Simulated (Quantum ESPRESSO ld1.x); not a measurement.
Problem. The mean radii <r> (bohr) of the occupied orbitals of an atom or ion are listed with their occupations. All-electron calculation, scalar-relativistic Kohn-Sham, revPBE, spin-unpolarised, spherical densities, point nucleus. Program: ld1.x of Quantum ESPRESSO 7.5.

orbital  occ.      <r>
1s          2  0.01236
2s          2  0.05189
2p          6  0.04936
3s          2   0.1341
3p          6   0.1401
3d         10   0.1278
4s          2   0.2886
4p          6   0.3140
4d         10   0.3247
4f         14   0.3156
5s          2   0.5888
5p          6   0.6672
5d         10   0.7734
6s          2    1.301
6p          6    1.644
5f         10    1.181

Name the element and its charge.

Solution. Z = 98, californium, charge +2: Cf2+ in [Rn] 5f10. The 1s radius gives Z: for a bare nucleus <r> = (2 gamma + 1)/(2Z) with gamma = sqrt(1 - (Z/c)^2), 0.01223 bohr for Z = 98, and screening makes it slightly larger (0.01236 here). The occupations add up to 96, and the charge is Z minus that.

Cost: the run behind this took 0.99 s on one thread of Intel Xeon at 2.6 GHz. The host was shared, so the time is rough.
